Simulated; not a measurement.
Effect of the nuclear size on neutral flerovium, [Rn] 5f14 6d10 7s2 7p2. Calculated with a radial shooting solver on a logarithmic mesh with Libxc functionals: Dirac Kohn-Sham, PBE, spin-unpolarised, spherical densities, finite nucleus; open shells are shared between the two j in proportion to 2j + 1; Fermi nuclear charge, rms radius 6.1 fm. The rms radius is varied about that value; shifts are against it.

rms radius (fm)  total energy shift (eV)  density at nucleus (e/bohr^3)  1s1/2 shift (meV)  2s1/2 shift (meV)  6s1/2 shift (meV)  6p1/2 shift (meV)  7s1/2 shift (meV)  7p1/2 shift (meV)  7p3/2 shift (meV)
4.889                              -1250                      5.208e+07            -438000             -96000               -506              -76.1              -66.5              -3.45               3.51
5.6763                              -439                      4.503e+07            -155000             -33800               -178              -26.9              -23.4              -1.23               1.24
6.1036                                 0                      4.196e+07              0.000              0.000              0.000              0.000              0.000              0.000              0.000
6.6224                               535                      3.875e+07             188000              41100                216               33.0               28.4               1.51              -1.51
6.714                                629                      3.823e+07             221000              48300                254               38.8               33.4               1.77              -1.78

Slopes of the eigenvalues against <r^2> in GHz/fm^2, as finite differences over the two radii next to the reference (eigenvalue slopes, not the field-shift constants of lines): 1s1/2 7120000, 2s1/2 1560000, 6s1/2 8190, 6p1/2 1240, 7s1/2 1080, 7p1/2 56.8, 7p3/2 -57.2.

Timing: 5 timed runs behind this took 0.26 s of wall time each, on one thread (processor not recorded).
